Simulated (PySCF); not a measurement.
Radial density of No⁶¹⁺ (nobelium, charge +61)

r2SCAN, [Kr] 4d5, high-spin 6S determinant. Computed with PySCF 2.14 in an even-tempered Gaussian basis (18 s from 9.5 bohr⁻², ratio 2.5; 14 p from 12 bohr⁻², ratio 2.5; 8 d from 12 bohr⁻², ratio 2.5; 4 f from 54 bohr⁻², ratio 2.7; 3 g from 81 bohr⁻², ratio 2.7), with scalar relativity by spin-free X2C-1e.

```
r (bohr)  4πr²ρ (e/bohr)  4πr²(ρα − ρβ)
  0.0110           140.0         0.0168
  0.0186           143.2         0.1976
  0.0312           202.8         1.5873
  0.0525           169.0         7.1119
  0.0884           182.1         9.4825
   0.149           115.6         0.3833
   0.250           75.74        24.8299
   0.421           12.59         5.0186
   0.707         0.04582         0.0253
```

Densities and radii are taken from the X2C orbitals without a picture-change correction, which distorts them close to the nucleus.

Spin-orbit coupling, which splits the p, d and f shells strongly at this Z, is absent. Spin-orbit coupling is strong in this species (close to jj coupling), so the high-spin LS determinant is a model state, not a physical level.
